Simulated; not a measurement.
`[ZnH][Br]` + `C/C=C\F` → `C/C=[C](/F)[ZnH]` + HBr  (formal exchange of groups at a Zn–Br bond)

Computed with an electronic-structure code on PBE0-D4/def2-TZVP structures; ΔE is electronic, products minus reactants. CBS: MP2 limit from def2 TZ/QZ plus the TZ coupled-cluster correction, frozen cores. Double bonds are as drawn, so ΔE can hold a change between cis and trans. DFT in def2-TZVPP. For Br outer-core shells are correlated without core-valence functions, which leaves a few kJ/mol of doubt a bond. Scalar relativity is left out up to krypton.

CCSD(T)/CBS gives +174.5 kJ/mol.

Q: Another level gave +171.7 kJ/mol. Which?
A. PBE-D4/def2-TZVPP
B. HF/def2-TZVPP
C. r2SCAN/def2-TZVPP
D. MP2/def2-TZVPP

A: C. r2SCAN 171.7, MP2/def2-TZVPP 167.0, HF/def2-TZVPP 210.4, PBE-D4 159.6 kJ/mol.

Largest T1 diagnostic among the species: 0.014.

In def2-TZVPP, CCSD(T) changes the Hartree–Fock value by −44.0 kJ/mol (the triples alone add −6.2 kJ/mol) and MP2 by −43.4 kJ/mol. The D4 term adds −5.0 kJ/mol with B3LYP and −2.8 kJ/mol with PBE0; it sums over pairs of atoms, weighted by their polarisabilities, and B3LYP, whose exchange is more repulsive, gets the larger term.

B3LYP here is the variant with VWN-RPA as its local correlation; programs differ in this.

Wall times of runs on species here (2 to 10 atoms): PBE-D4/def2-TZVPP single point (4 runs), 0.55 to 3 s each; PBE0-D4/def2-TZVP vibrational analysis (2 runs), 3.5 to 86 s each. They ran on 2 to 4 threads of AMD EPYC 7R13 or Arm Neoverse V1 (where recorded). Some hosts were shared, so the times are rough. The program was a development build.
